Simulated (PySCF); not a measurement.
# Computed structure and properties of HgF2(C2H4)

System: HgF2(C2H4) (singlet); start: released along the symmetry-breaking force (C2v). Method: PySCF 2.14.0, RKS B3LYP, Hg def2-SVP with ECP60, F def2-SVP, C def2-SVP, H def2-SVP; non-relativistic Hamiltonian with scalar-relativistic core potentials where named; density fitting; no spin-orbit coupling.

Input of the relaxation:

```python
mol = gto.M(atom='''
Hg     0.16600     0.28893    -0.00000
F      1.86334    -0.64448    -0.00000
F     -1.49524     1.28516    -0.00000
C     -1.44516    -2.51534     0.66885
C     -1.44516    -2.51534    -0.66885
H     -2.25721    -2.05531     1.24128
H     -0.63875    -2.98518     1.24128
H     -2.25721    -2.05531    -1.24128
H     -0.63875    -2.98518    -1.24128''',
    basis={'Hg': 'def2-SVP', 'F': 'def2-SVP', 'C': 'def2-SVP', 'H': 'def2-SVP'},
    ecp={'Hg': 'def2-SVP'},
    charge=0, spin=0)
mf = dft.RKS(mol, xc='B3LYP')
mf.grids.atom_grid = (50, 194)
mf = mf.density_fit()  # fitting sets: Hg def2-universal-JKFIT, F def2-universal-JKFIT, C def2-universal-JKFIT, H def2-universal-JKFIT
mf.conv_tol = 1e-08; mf.max_cycle = 55
mf.kernel(dm0)  # dm0: converged density of the start geometry
# quasi-Newton relaxation in Cartesian coordinates to a largest gradient under 0.00045 Eh/bohr
```

Run from Python with OMP_NUM_THREADS=2; the lines above give its settings. Where DIIS fails, smearing, a level shift and second-order steps follow.
It took 41 s on 2 threads of Arm Neoverse V1, on a shared host, from the converged density of the start.

Course of the relaxation:

| step | energy above end (eV) | largest force component within the symmetry (eV/Å) |
| --- | --- | --- |
| 0 | 0.0114 | 0.045 |
| 1 | 0.0088 | 0.045 |
| 2 | 0.0046 | 0.066 |
| 3 | 0.0042 | 0.073 |
| 4 | 0.0036 | 0.048 |
| 5 | 0.0027 | 0.054 |
| 6 | 0.0016 | 0.069 |
| 7 | 0.0008 | 0.058 |
| 8 | 0.0004 | 0.035 |
| 9 | 0.0001 | 0.024 |
| 10 | 0.0000 | 0.015 |

Relaxed geometry (Cs):

```xyz
9

Hg    0.1867    0.2789    0.0000
F     1.9733   -0.4755    0.0000
F    -1.5861    1.0703    0.0000
C    -1.4501   -2.5076    0.6689
C    -1.4501   -2.5076   -0.6689
H    -2.1677   -1.9057    1.2366
H    -0.7432   -3.1146    1.2446
H    -2.1677   -1.9057   -1.2366
H    -0.7432   -3.1146   -1.2446
```

```
      contact      Å
   Hg1–F2 (F)  1.939
   Hg1–F3 (F)  1.941
Hg1–C4 (C2H4)  3.300
```

Some metal–ligand contacts ended over 25 % longer than in the template from which the work began, so those ligands are loosely bound or lost.

On the finer grid (75, 302):

```json
{"HOMO": "-8.11 eV", "LUMO": "-2.25 eV", "Dipole about the centre of mass": "1.11 D", "Set of Mulliken populations of Hg1 outside the core potential": "s 2.98, p 6.37, d 9.87, f 0.02", "D3(BJ) dispersion energy (not in the energies)": "-0.294 eV"}
```

```json
{"atom": "Hg1", "Mulliken (e)": "0.77", "Löwdin (e)": "0.51", "spin (e)": "0.00"}
{"atom": "F2", "Mulliken (e)": "-0.42", "Löwdin (e)": "-0.30", "spin (e)": "0.00"}
{"atom": "F3", "Mulliken (e)": "-0.43", "Löwdin (e)": "-0.30", "spin (e)": "0.00"}
{"atom": "C4", "Mulliken (e)": "-0.07", "Löwdin (e)": "-0.03", "spin (e)": "0.00"}
{"atom": "C5", "Mulliken (e)": "-0.07", "Löwdin (e)": "-0.03", "spin (e)": "0.00"}
{"atom": "H6", "Mulliken (e)": "0.06", "Löwdin (e)": "0.04", "spin (e)": "0.00"}
{"atom": "H7", "Mulliken (e)": "0.05", "Löwdin (e)": "0.03", "spin (e)": "0.00"}
{"atom": "H8", "Mulliken (e)": "0.06", "Löwdin (e)": "0.04", "spin (e)": "0.00"}
{"atom": "H9", "Mulliken (e)": "0.05", "Löwdin (e)": "0.03", "spin (e)": "0.00"}
```

On the grid (50, 194), as all that follows. Harmonic modes: 1 unstable but soft, so probably a saddle point, though modes this soft are near the noise (counted below −25 cm⁻¹); lowest -34 cm⁻¹ (negative: unstable), highest 3236 cm⁻¹, zero-point energy 1.500 eV.

Taking off one F (charge -1, singlet; the rest: singlet) in vacuum, both parts rigid, costs 11.53 eV; the small basis without counterpoise inflates it. Most of it is the attraction of opposite charges; other ways to part are cheaper, and one spin state was tried for the rest.

Rigid scan of F along the line from its metal, all other atoms held (where the atom bridges, its other bond changes as well):

```json
{"distance to F2 (Å)": "1.64", "energy (eV)": "1.849"}
{"distance to F2 (Å)": "1.74", "energy (eV)": "0.671"}
{"distance to F2 (Å)": "1.84", "energy (eV)": "0.137"}
{"distance to F2 (Å)": "1.94", "energy (eV)": "0.000"}
{"distance to F2 (Å)": "2.04", "energy (eV)": "0.101"}
{"distance to F2 (Å)": "2.14", "energy (eV)": "0.341"}
{"distance to F2 (Å)": "2.34", "energy (eV)": "1.004"}
{"distance to F2 (Å)": "2.64", "energy (eV)": "2.044"}
{"distance to F2 (Å)": "3.04", "energy (eV)": "3.153"}
{"distance to F2 (Å)": "3.54", "energy (eV)": "4.062"}
```

Taking off one C2H4 (charge 0, singlet; the rest: singlet) in vacuum, both parts rigid, costs 0.16 eV; the small basis without counterpoise inflates it.

Rigid scan of C2H4 along the line from its metal, all other atoms held (where the atom bridges, its other bond changes as well):

(distance to the ligand's centre (Å), energy (eV)): (2.93, 0.040), (3.03, 0.015), (3.13, 0.003), (3.23, 0.000), (3.33, 0.003), (3.43, 0.010), (3.63, 0.030), (3.93, 0.063), (4.33, 0.098), (4.83, 0.128)

One start shape was tried, so this needn't be the lowest isomer.
